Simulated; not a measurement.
Nudged elastic band run: C₂H₄OSe

Input:

```yaml
crystal:
  periodic: [false, false, false]
  atoms:
    - { symbol: C, position_ang: [-0.499036, 0.877337, 0.382611] }
    - { symbol: O, position_ang: [-0.44149, -0.540621, 0.261883] }
    - { symbol: C, position_ang: [0.560876, -1.046086, -0.430762] }
    - { symbol: Se, position_ang: [0.803265, -2.767251, -0.702105] }
    - { symbol: H, position_ang: [-1.373832, 1.098471, 1.001031] }
    - { symbol: H, position_ang: [0.406071, 1.263649, 0.873319] }
    - { symbol: H, position_ang: [-0.618649, 1.347026, -0.604331] }
    - { symbol: H, position_ang: [1.254995, -0.289524, -0.837446] }
basis:
  gaussian: { orbitals: def2-SVP }
hamiltonian:
  xc: r2scanh
  dispersion: d4
neb:
  order_check: false
  images: 7
  f_tol: 0.05
  max_iterations: 60
  final_atoms:
    - { symbol: C, position_ang: [-0.6526241, 0.87975678, 1.1363978] }
    - { symbol: O, position_ang: [-0.34143685, 1.28083271, 0.05030871] }
    - { symbol: C, position_ang: [0.67678609, -0.77464129, -1.22778461] }
    - { symbol: Se, position_ang: [0.5887858, -2.15091548, -0.1463498] }
    - { symbol: H, position_ang: [-1.11784931, 1.54915046, 1.89777594] }
    - { symbol: H, position_ang: [-0.49128437, -0.18682684, 1.43996397] }
    - { symbol: H, position_ang: [-0.12560659, -0.53294259, -1.93360546] }
    - { symbol: H, position_ang: [1.55542933, -0.12141276, -1.27250654] }
  initial_path:
    images:
      - { positions_ang: [[-0.499036, 0.877337, 0.382611], [-0.44149, -0.540621, 0.261883], [0.560876, -1.046086, -0.430762], [0.803265, -2.767251, -0.702105], [-1.373832, 1.098471, 1.001031], [0.406071, 1.263649, 0.873319], [-0.618649, 1.347026, -0.604331], [1.254995, -0.289524, -0.837446]] }
      - { positions_ang: [[-0.50806807, 0.92096203, 0.41210362], [-0.45825892, -0.48054798, 0.25705929], [0.54539962, -0.99502996, -0.45393154], [0.78577137, -2.77500248, -0.74399826], [-1.39978465, 1.15035618, 1.0228033], [0.38502257, 1.31122044, 0.91512105], [-0.5363782, 1.07920418, -0.60358573], [1.27849628, -0.26816141, -0.86137173]] }
      - { positions_ang: [[-0.51710015, 0.96458706, 0.44159624], [-0.47502783, -0.42047497, 0.25223558], [0.52992323, -0.94397392, -0.47710109], [0.76827773, -2.78275395, -0.78589151], [-1.42573729, 1.20224136, 1.0445756], [0.36397415, 1.35879187, 0.95692311], [-0.4541074, 0.81138236, -0.60284046], [1.30199756, -0.24679881, -0.88529746]] }
      - { positions_ang: [[-0.52613222, 1.0082121, 0.47108885], [-0.49179675, -0.36040195, 0.24741187], [0.51444685, -0.89291788, -0.50027063], [0.7507841, -2.79050543, -0.82778477], [-1.45168994, 1.25412653, 1.0663479], [0.34292572, 1.40636331, 0.99872516], [-0.3718366, 0.54356054, -0.60209519], [1.32549884, -0.22543622, -0.90922319]] }
      - { positions_ang: [[-0.5351643, 1.05183713, 0.50058147], [-0.50856566, -0.30032893, 0.24258816], [0.49897046, -0.84186184, -0.52344018], [0.73329046, -2.7982569, -0.86967802], [-1.47764258, 1.30601171, 1.0881202], [0.3218773, 1.45393475, 1.04052721], [-0.2895658, 0.27573872, -0.60134992], [1.34900012, -0.20407363, -0.93314892]] }
      - { positions_ang: [[-0.56452925, 1.00881704, 0.65953555], [-0.46678346, 0.09496148, 0.1945183], [0.54342437, -0.8250567, -0.69952629], [0.6971643, -2.63642155, -0.68884597], [-1.38769426, 1.3667964, 1.29053413], [0.11858688, 1.04374435, 1.1403864], [-0.248576, 0.0735684, -0.93441381], [1.40060743, -0.18340841, -1.01798832]] }
      - { positions_ang: [[-0.5938942, 0.96579695, 0.81848963], [-0.42500126, 0.49025189, 0.14644844], [0.58787827, -0.80825157, -0.87561239], [0.66103813, -2.47458619, -0.50801391], [-1.29774595, 1.42758108, 1.49294807], [-0.08470354, 0.63355395, 1.24024559], [-0.20758619, -0.12860193, -1.26747769], [1.45221473, -0.16274319, -1.10282773]] }
      - { positions_ang: [[-0.62325915, 0.92277687, 0.97744371], [-0.38321905, 0.8855423, 0.09837857], [0.63233218, -0.79144643, -1.0516985], [0.62491197, -2.31275083, -0.32718186], [-1.20779763, 1.48836577, 1.695362], [-0.28799396, 0.22336355, 1.34010478], [-0.16659639, -0.33077226, -1.60054158], [1.50382203, -0.14207797, -1.18766714]] }
      - { positions_ang: [[-0.6526241, 0.87975678, 1.1363978], [-0.34143685, 1.28083271, 0.05030871], [0.67678609, -0.77464129, -1.22778461], [0.5887858, -2.15091548, -0.1463498], [-1.11784931, 1.54915046, 1.89777594], [-0.49128437, -0.18682684, 1.43996397], [-0.12560659, -0.53294259, -1.93360546], [1.55542933, -0.12141276, -1.27250654]] }
```

Launched with:

```bash
$ dft run input.yaml --threads 2 --pin off --max-ram 3072MiB --backend cpu --events-out ev --progress --plain --runs-dir out
```

Output, in part (warnings, iteration lines):

```
NEB end point (image 0): max|allowed force component| = 1.527e-2 eV/Å (the criterion of neb.relax_end_points is 1.000e-2)
NEB end point (image 8): max|allowed force component| = 3.277e-3 eV/Å (the criterion of neb.relax_end_points is 1.000e-2)
NEB iter   1: max|band force component| = 1.087e2 eV/Å  barrier→ = 26.8851 eV  barrier← = 25.7521 eV  Δτ_max = 0.2000 Å  (238 SCF iters)
NEB iter   2: max|band force component| = 1.424e1 eV/Å  barrier→ = 6.7657 eV  barrier← = 5.6327 eV  Δτ_max = 0.1986 Å  (232 SCF iters)
NEB iter   3: max|band force component| = 9.698e0 eV/Å  barrier→ = 6.1939 eV  barrier← = 5.0609 eV  Δτ_max = 0.1972 Å  (235 SCF iters)
NEB iter   4: max|band force component| = 4.293e0 eV/Å  barrier→ = 5.7181 eV  barrier← = 4.5851 eV  Δτ_max = 0.2000 Å  (239 SCF iters)
NEB iter   5: max|band force component| = 7.346e0 eV/Å  barrier→ = 5.7481 eV  barrier← = 4.6151 eV  Δτ_max = 0.1037 Å  (254 SCF iters)
NEB iter   6: max|band force component| = 3.139e0 eV/Å  barrier→ = 5.7461 eV  barrier← = 4.6130 eV  Δτ_max = 0.2000 Å  (229 SCF iters)
NEB iter   7: max|band force component| = 9.942e0 eV/Å  barrier→ = 5.7795 eV  barrier← = 4.6465 eV  Δτ_max = 0.1017 Å  (250 SCF iters)
NEB iter   8: max|band force component| = 3.158e0 eV/Å  barrier→ = 5.4401 eV  barrier← = 4.3071 eV  Δτ_max = 0.2000 Å  (221 SCF iters)
NEB iter   9: max|band force component| = 4.457e0 eV/Å  barrier→ = 4.7571 eV  barrier← = 3.6241 eV  Δτ_max = 0.1008 Å  (241 SCF iters)
NEB iter  10: max|band force component| = 2.316e0 eV/Å  barrier→ = 4.8170 eV  barrier← = 3.6840 eV  Δτ_max = 0.1022 Å  (220 SCF iters)
NEB iter  11: max|band force component| = 2.634e0 eV/Å  barrier→ = 4.8739 eV  barrier← = 3.7409 eV  Δτ_max = 0.0503 Å  (215 SCF iters)
NEB iter  12: max|band force component| = 1.778e0 eV/Å  barrier→ = 4.8900 eV  barrier← = 3.7570 eV  Δτ_max = 0.0503 Å  (207 SCF iters)
NEB iter  13: max|band force component| = 9.196e-1 eV/Å  barrier→ = 4.9122 eV  barrier← = 3.7792 eV  Δτ_max = 0.0501 Å  (209 SCF iters)
NEB iter  14: max|band force component| = 1.682e0 eV/Å  barrier→ = 4.9082 eV  barrier← = 3.7751 eV  Δτ_max = 0.0251 Å  (205 SCF iters)
NEB iter  15: max|band force component| = 7.570e-1 eV/Å  barrier→ = 4.8902 eV  barrier← = 3.7572 eV  Δτ_max = 0.0500 Å  (199 SCF iters)
NEB iter  16: max|band force component| = 7.268e-1 eV/Å  barrier→ = 4.8307 eV  barrier← = 3.6977 eV  Δτ_max = 0.0501 Å  (209 SCF iters)
NEB iter  17: max|band force component| = 1.686e0 eV/Å  barrier→ = 4.7790 eV  barrier← = 3.6460 eV  Δτ_max = 0.0251 Å  (206 SCF iters)
NEB iter  18: max|band force component| = 6.417e-1 eV/Å  barrier→ = 4.7541 eV  barrier← = 3.6211 eV  Δτ_max = 0.0504 Å  (206 SCF iters)
NEB iter  19: max|band force component| = 1.026e0 eV/Å  barrier→ = 4.6893 eV  barrier← = 3.5563 eV  Δτ_max = 0.0250 Å  (210 SCF iters)
NEB iter  20: max|band force component| = 9.185e-1 eV/Å  barrier→ = 4.6520 eV  barrier← = 3.5190 eV  Δτ_max = 0.0126 Å  (207 SCF iters)
NEB iter  21: max|band force component| = 6.651e-1 eV/Å  barrier→ = 4.6351 eV  barrier← = 3.5021 eV  Δτ_max = 0.0125 Å  (207 SCF iters)
NEB iter  22: max|band force component| = 6.602e-1 eV/Å  barrier→ = 4.6161 eV  barrier← = 3.4831 eV  Δτ_max = 0.0125 Å  (208 SCF iters)
NEB iter  23: max|band force component| = 6.184e-1 eV/Å  barrier→ = 4.5999 eV  barrier← = 3.4669 eV  Δτ_max = 0.0125 Å  (208 SCF iters)
NEB iter  24: max|band force component| = 5.631e-1 eV/Å  barrier→ = 4.5812 eV  barrier← = 3.4482 eV  Δτ_max = 0.0062 Å  (201 SCF iters)
NEB iter  25: max|band force component| = 5.423e-1 eV/Å  barrier→ = 4.5725 eV  barrier← = 3.4395 eV  Δτ_max = 0.0125 Å  (190 SCF iters)
NEB iter  26: max|band force component| = 5.253e-1 eV/Å  barrier→ = 4.5556 eV  barrier← = 3.4226 eV  Δτ_max = 0.0062 Å  (201 SCF iters)
NEB iter  27: max|band force component| = 5.301e-1 eV/Å  barrier→ = 4.5467 eV  barrier← = 3.4137 eV  Δτ_max = 0.0124 Å  (192 SCF iters)
NEB iter  28: max|band force component| = 5.447e-1 eV/Å  barrier→ = 4.5313 eV  barrier← = 3.3983 eV  Δτ_max = 0.0125 Å  (198 SCF iters)
NEB iter  29: max|band force component| = 5.502e-1 eV/Å  barrier→ = 4.5132 eV  barrier← = 3.3802 eV  Δτ_max = 0.0062 Å  (195 SCF iters)
NEB iter  30: max|band force component| = 5.236e-1 eV/Å  barrier→ = 4.5054 eV  barrier← = 3.3724 eV  Δτ_max = 0.0062 Å  (191 SCF iters)
NEB iter  31: max|band force component| = 5.410e-1 eV/Å  barrier→ = 4.4979 eV  barrier← = 3.3649 eV  CI = image 3  Δτ_max = 0.0125 Å  (182 SCF iters)
NEB iter  32: max|band force component| = 6.041e-1 eV/Å  barrier→ = 4.4923 eV  barrier← = 3.3593 eV  CI = image 3  Δτ_max = 0.0062 Å  (197 SCF iters)
NEB iter  33: max|band force component| = 6.526e-1 eV/Å  barrier→ = 4.4893 eV  barrier← = 3.3563 eV  CI = image 3  Δτ_max = 0.0125 Å  (186 SCF iters)
NEB iter  34: max|band force component| = 7.168e-1 eV/Å  barrier→ = 4.4814 eV  barrier← = 3.3484 eV  CI = image 3  Δτ_max = 0.0062 Å  (201 SCF iters)
NEB iter  35: max|band force component| = 7.433e-1 eV/Å  barrier→ = 4.4775 eV  barrier← = 3.3445 eV  CI = image 3  Δτ_max = 0.0125 Å  (182 SCF iters)
NEB iter  36: max|band force component| = 7.894e-1 eV/Å  barrier→ = 4.4696 eV  barrier← = 3.3366 eV  CI = image 3  Δτ_max = 0.0249 Å  (203 SCF iters)
NEB iter  37: max|band force component| = 7.356e-1 eV/Å  barrier→ = 4.4674 eV  barrier← = 3.3344 eV  CI = image 3  Δτ_max = 0.0125 Å  (205 SCF iters)
NEB iter  38: max|band force component| = 7.933e-1 eV/Å  barrier→ = 4.4648 eV  barrier← = 3.3318 eV  CI = image 2  Δτ_max = 0.0062 Å  (204 SCF iters)
NEB iter  39: max|band force component| = 7.071e-1 eV/Å  barrier→ = 4.4665 eV  barrier← = 3.3335 eV  CI = image 2  Δτ_max = 0.0062 Å  (192 SCF iters)
NEB iter  40: max|band force component| = 6.046e-1 eV/Å  barrier→ = 4.4674 eV  barrier← = 3.3344 eV  CI = image 2  Δτ_max = 0.0125 Å  (190 SCF iters)
NEB iter  41: max|band force component| = 4.471e-1 eV/Å  barrier→ = 4.4675 eV  barrier← = 3.3345 eV  CI = image 2  Δτ_max = 0.0125 Å  (203 SCF iters)
NEB iter  42: max|band force component| = 5.826e-1 eV/Å  barrier→ = 4.4692 eV  barrier← = 3.3362 eV  CI = image 2  Δτ_max = 0.0062 Å  (203 SCF iters)
NEB iter  43: max|band force component| = 4.675e-1 eV/Å  barrier→ = 4.4694 eV  barrier← = 3.3364 eV  CI = image 2  Δτ_max = 0.0125 Å  (184 SCF iters)
NEB iter  44: max|band force component| = 4.377e-1 eV/Å  barrier→ = 4.4708 eV  barrier← = 3.3378 eV  CI = image 2  Δτ_max = 0.0250 Å  (203 SCF iters)
NEB iter  45: max|band force component| = 9.414e-1 eV/Å  barrier→ = 4.4695 eV  barrier← = 3.3365 eV  CI = image 2  Δτ_max = 0.0125 Å  (200 SCF iters)
NEB iter  46: max|band force component| = 5.758e-1 eV/Å  barrier→ = 4.4694 eV  barrier← = 3.3364 eV  CI = image 2  Δτ_max = 0.0062 Å  (202 SCF iters)
NEB iter  47: max|band force component| = 3.355e-1 eV/Å  barrier→ = 4.4702 eV  barrier← = 3.3372 eV  CI = image 2  Δτ_max = 0.0125 Å  (189 SCF iters)
NEB iter  48: max|band force component| = 3.322e-1 eV/Å  barrier→ = 4.4721 eV  barrier← = 3.3391 eV  CI = image 2  Δτ_max = 0.0250 Å  (205 SCF iters)
NEB iter  49: max|band force component| = 1.253e0 eV/Å  barrier→ = 4.4725 eV  barrier← = 3.3395 eV  CI = image 2  Δτ_max = 0.0124 Å  (202 SCF iters)
NEB iter  50: max|band force component| = 4.533e-1 eV/Å  barrier→ = 4.4718 eV  barrier← = 3.3388 eV  CI = image 2  Δτ_max = 0.0249 Å  (206 SCF iters)
NEB iter  51: max|band force component| = 1.278e0 eV/Å  barrier→ = 4.4742 eV  barrier← = 3.3412 eV  CI = image 2  Δτ_max = 0.0125 Å  (201 SCF iters)
NEB iter  52: max|band force component| = 1.005e0 eV/Å  barrier→ = 4.4756 eV  barrier← = 3.3426 eV  CI = image 2  Δτ_max = 0.0124 Å  (205 SCF iters)
NEB iter  53: max|band force component| = 3.077e-1 eV/Å  barrier→ = 4.4752 eV  barrier← = 3.3422 eV  CI = image 2  Δτ_max = 0.0249 Å  (201 SCF iters)
NEB iter  54: max|band force component| = 2.381e-1 eV/Å  barrier→ = 4.4758 eV  barrier← = 3.3428 eV  CI = image 2  Δτ_max = 0.0499 Å  (204 SCF iters)
NEB iter  55: max|band force component| = 2.697e0 eV/Å  barrier→ = 4.4792 eV  barrier← = 3.3462 eV  CI = image 2  Δτ_max = 0.0250 Å  (200 SCF iters)
NEB iter  56: max|band force component| = 1.371e0 eV/Å  barrier→ = 4.4804 eV  barrier← = 3.3474 eV  CI = image 2  Δτ_max = 0.0125 Å  (203 SCF iters)
NEB iter  57: max|band force component| = 7.999e-1 eV/Å  barrier→ = 4.4806 eV  barrier← = 3.3476 eV  CI = image 2  Δτ_max = 0.0249 Å  (209 SCF iters)
NEB iter  58: max|band force component| = 4.123e-1 eV/Å  barrier→ = 4.4811 eV  barrier← = 3.3481 eV  CI = image 2  Δτ_max = 0.0503 Å  (201 SCF iters)
NEB iter  59: max|band force component| = 2.700e0 eV/Å  barrier→ = 4.4841 eV  barrier← = 3.3511 eV  CI = image 2  Δτ_max = 0.0250 Å  (209 SCF iters)
NEB iter  60: max|band force component| = 1.073e0 eV/Å  barrier→ = 4.4869 eV  barrier← = 3.3539 eV  CI = image 2  Δτ_max = 0.0499 Å  (205 SCF iters)
Error: NEB band did not converge after 60 iterations: max|band force component| = 1.07e0 eV/Å (threshold 5.0e-2); raise `neb.max_iterations` in a new run, which can start from the last band evaluated (`neb.initial_path`, with `crystal.atoms` and `neb.final_atoms` set to its first and last images), …
```

The run ended unconverged. The band didn't meet its force threshold, so its energies are provisional: the largest band force was still 1.07 eV/Å, and over the last iterations the top stayed at 4.49 eV. The orbitals stay closed-shell, which can raise the energy where a bond breaks towards radicals; this wasn't checked here.

Final band (atoms are numbered from 1 in the order of the input):

```json
{"image": "0", "path coordinate (Å)": "0.00", "energy (eV)": "0.00", "C1–H7 (Å)": "1.10", "O2–C3 (Å)": "1.32", "C3–H7 (Å)": "2.67"}
{"image": "1", "path coordinate (Å)": "1.25", "energy (eV)": "1.47", "C1–H7 (Å)": "1.14", "O2–C3 (Å)": "1.33", "C3–H7 (Å)": "2.36"}
{"image": "2", "path coordinate (Å)": "2.50", "energy (eV)": "4.49", "C1–H7 (Å)": "2.16", "O2–C3 (Å)": "1.37", "C3–H7 (Å)": "1.92"}
{"image": "3", "path coordinate (Å)": "3.48", "energy (eV)": "4.36", "C1–H7 (Å)": "2.01", "O2–C3 (Å)": "1.47", "C3–H7 (Å)": "1.96"}
{"image": "4", "path coordinate (Å)": "4.46", "energy (eV)": "4.46", "C1–H7 (Å)": "2.20", "O2–C3 (Å)": "1.94", "C3–H7 (Å)": "1.33"}
{"image": "5", "path coordinate (Å)": "5.43", "energy (eV)": "1.44", "C1–H7 (Å)": "2.85", "O2–C3 (Å)": "2.57", "C3–H7 (Å)": "1.10"}
{"image": "6", "path coordinate (Å)": "6.38", "energy (eV)": "1.27", "C1–H7 (Å)": "3.38", "O2–C3 (Å)": "2.71", "C3–H7 (Å)": "1.10"}
{"image": "7", "path coordinate (Å)": "7.24", "energy (eV)": "1.21", "C1–H7 (Å)": "3.54", "O2–C3 (Å)": "2.73", "C3–H7 (Å)": "1.09"}
{"image": "8", "path coordinate (Å)": "8.11", "energy (eV)": "1.13", "C1–H7 (Å)": "3.42", "O2–C3 (Å)": "2.63", "C3–H7 (Å)": "1.10"}
```

Time of the run: 14 min on 2 threads of Intel(R) Xeon(R) Platinum 8488C (Sapphire Rapids) (shared host), peak memory 0.27 GiB.
